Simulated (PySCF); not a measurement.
## Telling isomers of CH$_{8}$F$_{2}$Si$_{3}$ apart by NMR

[PySCF: geometry: GFN2-xTB; GIAO PBE0/pcSseg-1 shieldings; single conformer; gas phase; rapidly exchanging positions averaged; relativity neglected]

δ = σ(ref) − σ, references computed at the same level: TMS for 1H (σ = 31.72 ppm) and 13C (σ = 186.93 ppm). Splittings of carbon signals by F and P are missing where no couplings were computed. Where no couplings were computed, multiplicities follow the n + 1 count of equivalent neighbours, and m marks all less simple cases (inequivalent or close neighbours, rings, F or P nearby). Shifts are as computed. Against solution values, carbons near 30 ppm lie about +3 ppm off and those near 130 ppm about +5 ppm. Of 1211 compounds with measured shifts, 218 miss one by over three times the rms of a fit or turn the order of signals round; such compounds aren't used in these exercises.

(1) Tabulate the signals of `C[Si@](F)([SiH3])[SiH2]F`, `F[C@@H]([SiH3])[Si@@H](F)[SiH3]`, `FC(F)[SiH]([SiH3])[SiH3]` and their relative energies.

(2) What is the quickest way to tell C[Si@](F)([SiH3])[SiH2]F from F[C@@H]([SiH3])[Si@@H](F)[SiH3]?

(3) What is the quickest way to tell C[Si@](F)([SiH3])[SiH2]F from FC(F)[SiH]([SiH3])[SiH3]?

(4) What is the quickest way to tell F[C@@H]([SiH3])[Si@@H](F)[SiH3] from FC(F)[SiH]([SiH3])[SiH3]?

## Answers

(1) 
```json
{"SMILES": "C[Si@](F)([SiH3])[SiH2]F", "carbon types": "1×CH3", "δC": "5.0", "δH": "5.70 (m, 1H), 5.67 (m, 1H), 3.61 (m, 3H), 0.74 (m, 3H)", "E rel. (kcal/mol)": "0.0"}
{"SMILES": "F[C@@H]([SiH3])[Si@@H](F)[SiH3]", "carbon types": "1×CH", "δC": "81.9", "δH": "5.95 (m, 1H), 5.79 (m, 1H), 4.12 (m, 3H), 3.56 (m, 3H)", "E rel. (kcal/mol)": "53.2"}
{"SMILES": "FC(F)[SiH]([SiH3])[SiH3]", "carbon types": "1×CH", "δC": "129.7", "δH": "6.73 (m, 1H), 4.00 (m, 1H), 3.65 (d, 6H)", "E rel. (kcal/mol)": "82.3"}
```

Energies are electronic energies at PBE0/pcSseg-1 on these geometries, without zero-point or thermal terms, each for the one conformer computed, which needn't be the lowest.

(2) Both give the same number of carbon signals, but DEPT or the intensities differ. The first has a methyl carbon bonded to Si (CH3) at 5.0 ppm, the second an sp3 CH bonded to F and 2 Si at 81.9 ppm.

(3) Both give the same number of carbon signals, but DEPT or the intensities differ. The first has a methyl carbon bonded to Si (CH3) at 5.0 ppm, the second an sp3 CH bonded to 2 F and Si at 129.7 ppm. In the proton spectra the most deshielded non-exchanging signals are 5.70 (m, 1H) and 6.73 (m, 1H).

(4) Both give the same number of carbon signals, with the same numbers of each carbon type, so the positions decide. The first has an sp3 CH bonded to F and 2 Si at 81.9 ppm, the second an sp3 CH bonded to 2 F and Si at 129.7 ppm. In the proton spectra the most deshielded non-exchanging signals are 5.95 (m, 1H) and 6.73 (m, 1H).

Run times: 3 timed runs behind this (PBE0/pcSseg-1 NMR shielding; inputs of 14 atoms) needed 18 to 35 s of wall time each, on one thread of Arm Neoverse N1 or Arm Neoverse V2. The hosts were shared with other jobs.
